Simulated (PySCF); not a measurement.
These 2 structures share the formula C9H9FO2. The calculation used PBE0-D3(BJ)/def2-SVP geometry optimisation, gas phase (PySCF). Energies are electronic, without zero-point or thermal terms, for one conformer each. No frequencies were run at this level. Point groups hold within 0.08 Å.

Problem. Rank from lowest to highest electronic energy at this level (kcal/mol).
A. `[CH3:1][CH2:2][O:3][C:4](=[O:5])[c:6]1[cH:7][cH:8][c:9]([F:10])[cH:11][cH:12]1` with C1–C2–O3–C4 179°, C2–O3–C4–O5 0°, O3–C4–C6–C7 180°
B. `[CH3:1][CH2:2][O:3][C:4](=[O:5])[c:6]1[cH:7][cH:8][cH:9][c:10]([F:11])[cH:12]1` with C1–C2–O3–C4 179°, C2–O3–C4–O5 0°, O3–C4–C6–C7 -179°

Solution. A (0.0), B (0.8).

Neighbours under 2.5 kcal/mol apart (CCOC(=O)c1ccc(F)cc1 and CCOC(=O)c1cccc(F)c1) can change places with a better method, another conformer or zero-point energy.

```
             SMILES      E (Eh)  E rel (kcal/mol)  dipole (D)  point group       A, B, C (MHz)
CCOC(=O)c1ccc(F)cc1  -597.60280               0.0        1.97            –  2614, 433.5, 373.6
CCOC(=O)c1cccc(F)c1  -597.60160               0.8        0.74           Cs  1721, 531.9, 408.4
```

Problem. As an exercise, what shares would exp(−E/RT) give at 1000 K from these electronic energies alone (no entropy, no degeneracies)?

Solution. RT = 1.987 kcal/mol: CCOC(=O)c1ccc(F)cc1 59.4 %, CCOC(=O)c1cccc(F)c1 40.6 %.

Timing: of two timed runs behind this (PBE0-D3(BJ)/def2-SVP geometry optimisation; inputs of 21 atoms), the shorter took 6 min of wall time and the longer 8.4 min, on 1 to 2 threads of AMD EPYC (where recorded). Some hosts were shared, so the times are rough.
